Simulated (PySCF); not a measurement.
Species: W(CO)6, C6O6W (singlet state).
Structure used (PBE0-D3(BJ)/def2-SVP), in Å, numbered top down from 1:
```
atom  x, y, z in Å
W1     0.0029   -0.0042    0.0018
C2    -0.0161   -0.0150    2.0741
O3    -0.0304   -0.0209    3.2159
C4     0.0196    0.0075   -2.0703
O5     0.0295    0.0152   -3.2121
C6     2.0754    0.0020    0.0203
O7     3.2172    0.0053    0.0312
C8    -2.0692   -0.0097   -0.0178
O9    -3.2110   -0.0139   -0.0311
C10    0.0024    2.0678    0.0120
O11   -0.0001    3.2096    0.0177
C12    0.0043   -2.0770   -0.0077
O13    0.0061   -3.2187   -0.0118
```

Method: PBE0-D3(BJ)/def2-SVP geometry optimisation, gas phase, def2 core potentials past Kr (PySCF).

(1) Which atoms are bound to W1, and at what distances?

(2) List the angles at W1.

(3) What is the shape at W1?

(4) What are the other bond lengths?

(5) Give some angles away from the centre.

(6) What are the rotational constants (commonest isotopes, rigid rotor)?

Answers

(1) 6 atoms: C10 2.072 Å, C8 2.072 Å, C4 2.072 Å, C2 2.072 Å, C6 2.073 Å, C12 2.073 Å. The nearest atom not counted as bound is O11, at 3.21 Å (others tie with it).

(2) 
```tsv
angle	degrees	distance of the outer atoms (Å)
C10–W1–C12	180.0	4.14
C6–W1–C8	180.0	4.14
C2–W1–C4	179.9	4.14
C8–W1–C10	90.1	2.93
C6–W1–C12	90.1	2.93
C4–W1–C12	90.1	2.93
C4–W1–C6	90.0	2.93
C2–W1–C8	90.0	2.93
C2–W1–C10	90.0	2.93
C2–W1–C6	90.0	2.93
C2–W1–C12	90.0	2.93
C4–W1–C10	90.0	2.93
C4–W1–C8	89.9	2.93
C8–W1–C12	89.9	2.93
C6–W1–C10	89.8	2.93
```

(3) Octahedral: the three widest angles are 180.0°, 180.0° and 179.9°, the others run from 89.8° to 90.1°.

(4) C2–O3 and 5 like bonds 1.142 Å.

(5) W1–C2–O3 179.8°.

(6) A = 583.5, B = 582.9, C = 582.1 MHz: a spherical top.

Point group: Oh (every atom within 0.08 Å of its image). Charge 0, singlet. PBE0-D3(BJ)/def2-SVP frequencies: not computed here.

The PBE0-D3(BJ)/def2-SVP geometry optimisation behind this (13 atoms in its input) took 2.7 min (wall time) on one thread of Intel Xeon 6975P-C, with a peak memory of 0.96 GiB. The host was shared with other jobs, which can slow a run.
